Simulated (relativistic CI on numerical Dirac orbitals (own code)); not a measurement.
# Energy levels of Po32+

Calculated at this level of theory: Dirac-Coulomb-Breit CI, orbitals from a KLI potential per configuration, model QED (radiative potential, 1s self-energy scaled to tabulated hydrogen-like ionisation energies), unscaled Slater integrals (own radial code, finite nucleus).

Configurations in the expansion (outside the closed core [Ar] 3d10): 4s²4p⁶4d¹⁰4f⁶, 4s²4p⁶4d⁹4f⁷, 4s²4p⁶4d¹⁰4f⁵5s, 4s²4p⁶4d¹⁰4f⁵5p, 4s²4p⁶4d¹⁰4f⁴5s², 4s²4p⁵4d¹⁰4f⁷, 4s²4p⁶4d¹⁰4f⁴5s5p, 4s²4p⁶4d¹⁰4f⁵6p, 4p⁶4d¹⁰4f⁸. Levels of other configurations are missing.

The lowest level is 4s²4p⁶4d¹⁰4f⁶ ⁵D0, with 44 % of that term; Hund's rules for 4s²4p⁶4d¹⁰4f⁶ give ⁷F with J = 0, of which the calculation keeps J, while another term leads.

| No. | Configuration | Term | J | E (eV) | % | jj configuration (%) |
| --- | --- | --- | --- | --- | --- | --- |
| 1 | 4s²4p⁶4d¹⁰4f⁶ | ⁵D | 0 | 0.0000 | 44 | 4f5/2^6 (85) |
| 2 | 4s²4p⁶4d¹⁰4f⁶ | ⁷F | 1 | 3.8647 | 47 | 4f5/2^5 4f7/2 (84) |
| 3 | 4s²4p⁶4d¹⁰4f⁶ | ⁷F | 2 | 6.7050 | 64 | 4f5/2^4 4f7/2^2 (54) |
| 4 | 4s²4p⁶4d¹⁰4f⁶ | ⁷F | 3 | 8.6778 | 69 | 4f5/2^4 4f7/2^2 (45) |
| 5 | 4s²4p⁶4d¹⁰4f⁶ | ⁷F | 4 | 10.1109 | 66 | 4f5/2^4 4f7/2^2 (42) |
| 6 | 4s²4p⁶4d¹⁰4f⁶ | ⁵G | 6 | 10.2498 | 26 | 4f5/2^5 4f7/2 (69) |
| 7 | 4s²4p⁶4d¹⁰4f⁶ | ⁷F | 0 | 10.6839 | 60 | 4f5/2^4 4f7/2^2 (69) |
| 8 | 4s²4p⁶4d¹⁰4f⁶ | ⁷F | 5 | 10.9737 | 55 | 4f5/2^4 4f7/2^2 (42) |
| 9 | 4s²4p⁶4d¹⁰4f⁶ | ⁷F | 6 | 13.7797 | 28 | 4f5/2^4 4f7/2^2 (58) |
| 10 | 4s²4p⁶4d¹⁰4f⁶ | ⁷F | 1 | 14.2993 | 39 | 4f5/2^4 4f7/2^2 (49) |
| 11 | 4s²4p⁶4d¹⁰4f⁶ | ³F | 2 | 15.1932 | 32 | 4f5/2^5 4f7/2 (49) |
| 12 | 4s²4p⁶4d¹⁰4f⁶ | ³G | 3 | 16.0386 | 25 | 4f5/2^5 4f7/2 (53) |
| 13 | 4s²4p⁶4d¹⁰4f⁶ | ⁵L | 7 | 16.8372 | 45 | 4f5/2^4 4f7/2^2 (91) |
| 14 | 4s²4p⁶4d¹⁰4f⁶ | ³I | 5 | 16.9365 | 20 | 4f5/2^4 4f7/2^2 (45) |
| 15 | 4s²4p⁶4d¹⁰4f⁶ | ³H | 4 | 17.0662 | 19 | 4f5/2^5 4f7/2 (47) |
| 16 | 4s²4p⁶4d¹⁰4f⁶ | ⁵D | 2 | 17.1826 | 51 | 4f5/2^4 4f7/2^2 (62) |
| 17 | 4s²4p⁶4d¹⁰4f⁶ | ⁵L | 6 | 18.6770 | 27 | 4f5/2^4 4f7/2^2 (42) |
| 18 | 4s²4p⁶4d¹⁰4f⁶ | ⁵L | 8 | 18.7994 | 47 | 4f5/2^4 4f7/2^2 (72) |
| 19 | 4s²4p⁶4d¹⁰4f⁶ | ³M | 10 | 18.8015 | 34 | 4f5/2^4 4f7/2^2 (87) |
| 20 | 4s²4p⁶4d¹⁰4f⁶ | ⁵D | 3 | 18.9219 | 27 | 4f5/2^4 4f7/2^2 (65) |
| 21 | 4s²4p⁶4d¹⁰4f⁶ | ⁵G | 4 | 19.2552 | 27 | 4f5/2^4 4f7/2^2 (59) |
| 22 | 4s²4p⁶4d¹⁰4f⁶ | ⁵G | 5 | 19.3253 | 16 | 4f5/2^4 4f7/2^2 (56) |
| 23 | 4s²4p⁶4d¹⁰4f⁶ | ⁵L | 9 | 20.0092 | 51 | 4f5/2^4 4f7/2^2 (60) |
| 24 | 4s²4p⁶4d¹⁰4f⁶ | ⁵G | 2 | 20.0144 | 36 | 4f5/2^4 4f7/2^2 (63) |
| 25 | 4s²4p⁶4d¹⁰4f⁶ | ⁵D | 3 | 20.9636 | 26 | 4f5/2^4 4f7/2^2 (50) |
| 26 | 4s²4p⁶4d¹⁰4f⁶ | ⁵H | 4 | 21.0363 | 27 | 4f5/2^4 4f7/2^2 (82) |
| 27 | 4s²4p⁶4d¹⁰4f⁶ | ⁵D | 0 | 21.0565 | 63 | 4f5/2^3 4f7/2^3 (53) |
| 28 | 4s²4p⁶4d¹⁰4f⁶ | ⁵H | 7 | 21.0794 | 30 | 4f5/2^3 4f7/2^3 (57) |
| 29 | 4s²4p⁶4d¹⁰4f⁶ | ⁵K | 6 | 21.3757 | 26 | 4f5/2^4 4f7/2^2 (70) |
| 30 | 4s²4p⁶4d¹⁰4f⁶ | ⁵I | 5 | 21.4359 | 29 | 4f5/2^4 4f7/2^2 (77) |
| 31 | 4s²4p⁶4d¹⁰4f⁶ | ⁵G | 3 | 21.9823 | 27 | 4f5/2^3 4f7/2^3 (59) |
| 32 | 4s²4p⁶4d¹⁰4f⁶ | ⁵G | 4 | 22.0290 | 25 | 4f5/2^4 4f7/2^2 (56) |
| 33 | 4s²4p⁶4d¹⁰4f⁶ | ⁵K | 5 | 22.2461 | 35 | 4f5/2^4 4f7/2^2 (47) |
| 34 | 4s²4p⁶4d¹⁰4f⁶ | ⁵F | 1 | 22.5283 | 50 | 4f5/2^3 4f7/2^3 (56) |
| 35 | 4s²4p⁶4d¹⁰4f⁶ | ⁵K | 8 | 22.5454 | 24 | 4f5/2^4 4f7/2^2 (70) |
| 36 | 4s²4p⁶4d¹⁰4f⁶ | ⁵I | 6 | 22.6368 | 26 | 4f5/2^4 4f7/2^2 (78) |
| 37 | 4s²4p⁶4d¹⁰4f⁶ | ⁵K | 7 | 23.3525 | 29 | 4f5/2^4 4f7/2^2 (59) |
| 38 | 4s²4p⁶4d¹⁰4f⁶ | ⁵G | 2 | 23.5601 | 55 | 4f5/2^4 4f7/2^2 (45) |
| 39 | 4s²4p⁶4d¹⁰4f⁶ | ³I | 6 | 23.5707 | 21 | 4f5/2^4 4f7/2^2 (58) |
| 40 | 4s²4p⁶4d¹⁰4f⁶ | ⁵I | 8 | 23.6311 | 45 | 4f5/2^3 4f7/2^3 (55) |
| 41 | 4s²4p⁶4d¹⁰4f⁶ | ³F | 4 | 23.6785 | 31 | 4f5/2^3 4f7/2^3 (45) |
| 42 | 4s²4p⁶4d¹⁰4f⁶ | ³O | 10 | 24.0310 | 43 | 4f5/2^3 4f7/2^3 (83) |
| 43 | 4s²4p⁶4d¹⁰4f⁶ | ⁵P | 2 | 24.0986 | 22 | 4f5/2^4 4f7/2^2 (56) |
| 44 | 4s²4p⁶4d¹⁰4f⁶ | ⁵H | 3 | 24.3759 | 31 | 4f5/2^3 4f7/2^3 (56) |
| 45 | 4s²4p⁶4d¹⁰4f⁶ | ³H | 5 | 24.7183 | 33 | 4f5/2^3 4f7/2^3 (64) |
| 46 | 4s²4p⁶4d¹⁰4f⁶ | ⁵D | 3 | 24.9998 | 20 | 4f5/2^4 4f7/2^2 (49) |
| 47 | 4s²4p⁶4d¹⁰4f⁶ | ⁵H | 4 | 25.4321 | 26 | 4f5/2^3 4f7/2^3 (56) |
| 48 | 4s²4p⁶4d¹⁰4f⁶ | ⁵H | 6 | 25.4542 | 30 | 4f5/2^3 4f7/2^3 (64) |
| 49 | 4s²4p⁶4d¹⁰4f⁶ | ³N | 9 | 25.5505 | 37 | 4f5/2^3 4f7/2^3 (57) |
| 50 | 4s²4p⁶4d¹⁰4f⁶ | ⁵F | 5 | 25.6905 | 29 | 4f5/2^3 4f7/2^3 (59) |
| 51 | 4s²4p⁶4d¹⁰4f⁶ | ⁵G | 6 | 25.7996 | 29 | 4f5/2^3 4f7/2^3 (56) |
| 52 | 4s²4p⁶4d¹⁰4f⁶ | ³P | 1 | 25.8419 | 45 | 4f5/2^3 4f7/2^3 (64) |
| 53 | 4s²4p⁶4d¹⁰4f⁶ | ³M | 8 | 25.9232 | 41 | 4f5/2^3 4f7/2^3 (77) |
| 54 | 4s²4p⁶4d¹⁰4f⁶ | ³O | 11 | 26.3270 | 68 | 4f5/2^3 4f7/2^3 (99) |
| 55 | 4s²4p⁶4d¹⁰4f⁶ | ⁵K | 7 | 26.3982 | 22 | 4f5/2^3 4f7/2^3 (65) |
| 56 | 4s²4p⁶4d¹⁰4f⁶ | ⁵G | 5 | 26.7721 | 29 | 4f5/2^3 4f7/2^3 (74) |
| 57 | 4s²4p⁶4d¹⁰4f⁶ | ⁵D | 4 | 26.7966 | 42 | 4f5/2^4 4f7/2^2 (47) |
| 58 | 4s²4p⁶4d¹⁰4f⁶ | ³O | 12 | 26.8885 | 62 | 4f5/2^3 4f7/2^3 (96) |
| 59 | 4s²4p⁶4d¹⁰4f⁶ | ⁵P | 1 | 27.1043 | 38 | 4f5/2^3 4f7/2^3 (88) |
| 60 | 4s²4p⁶4d¹⁰4f⁶ | ⁵I | 7 | 27.1410 | 23 | 4f5/2^3 4f7/2^3 (68) |
| 61 | 4s²4p⁶4d¹⁰4f⁶ | ⁵K | 9 | 27.3061 | 47 | 4f5/2^3 4f7/2^3 (92) |
| 62 | 4s²4p⁶4d¹⁰4f⁶ | ⁵H | 3 | 27.6138 | 23 | 4f5/2^3 4f7/2^3 (57) |
| 63 | 4s²4p⁶4d¹⁰4f⁶ | ³H | 4 | 27.7965 | 38 | 4f5/2^3 4f7/2^3 (53) |
| 64 | 4s²4p⁶4d¹⁰4f⁶ | ³K | 6 | 28.3383 | 37 | 4f5/2^3 4f7/2^3 (63) |
| 65 | 4s²4p⁶4d¹⁰4f⁶ | ³K | 7 | 28.3733 | 39 | 4f5/2^3 4f7/2^3 (71) |
| 66 | 4s²4p⁶4d¹⁰4f⁶ | ³H | 4 | 28.3853 | 21 | 4f5/2^3 4f7/2^3 (46) |
| 67 | 4s²4p⁶4d¹⁰4f⁶ | ³M | 8 | 28.5696 | 52 | 4f5/2^3 4f7/2^3 (85) |
| 68 | 4s²4p⁶4d¹⁰4f⁶ | ³I | 5 | 28.6807 | 27 | 4f5/2^3 4f7/2^3 (62) |
| 69 | 4s²4p⁶4d¹⁰4f⁶ | ⁵D | 2 | 28.7370 | 23 | 4f5/2^3 4f7/2^3 (56) |
| 70 | 4s²4p⁶4d¹⁰4f⁶ | ³N | 10 | 28.8124 | 52 | 4f5/2^3 4f7/2^3 (94) |

Energies count from the lowest computed level. Filled j subshells are mostly left out of the jj labels.

The mean weight of the leading LS term, summed over parents, in these 70 levels is 37 %, and that of the leading jj configuration (from the same eigenvectors) 63 %, so the LS labels are nominal.

At this charge energies of transitions that change n are usually good to better than 1 %, and those within a shell (Δn = 0) to a few per cent. Terms inside the open d or f shell come out too wide with unscaled integrals, by 10 to 20 % near the neutral atom and by less at high charge.

LS names give the leading component of a level, which can be under half, so a name can repeat, a term be missing and a line seem to break the LS rules.

The run behind this needed 13 s (wall time) on one thread (processor not recorded).
